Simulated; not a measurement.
Results of a calculation; reference values are marked as such.
Task: These are the eigenvalues of the occupied orbitals of an atom or ion with whole-number occupations (hartree). Level of theory: non-relativistic Kohn-Sham, LDA (Slater exchange, Perdew-Wang correlation), spin-unpolarised, spherical densities, point nucleus (a radial shooting solver on a logarithmic mesh with Libxc functionals).

| orbital | eigenvalue |
|---|---|
| 1s | -4796.608 |
| 2s | -958.8822 |
| 2p | -935.4370 |
| 3s | -341.9819 |
| 3p | -330.7126 |
| 3d | -309.9653 |
| 4s | -166.6610 |
| 4p | -161.3827 |
| 4d | -151.9655 |

Which element is it, and in what charge state? The configuration may be excited.

Result: Z = 103, lawrencium, charge +62: Lr62+ in [Kr] 4d5. The list shows which subshells hold electrons but not how many an open one holds; the 1s level, -4796.6 hartree, gives Z - s = 97.9 by -(Z - s)^2/2, which with screening narrows Z to a few neighbours, and the depths of the outer levels then fix element, charge and occupations together.

The calculation behind this took 0.07 s of wall time on one thread (processor not recorded).
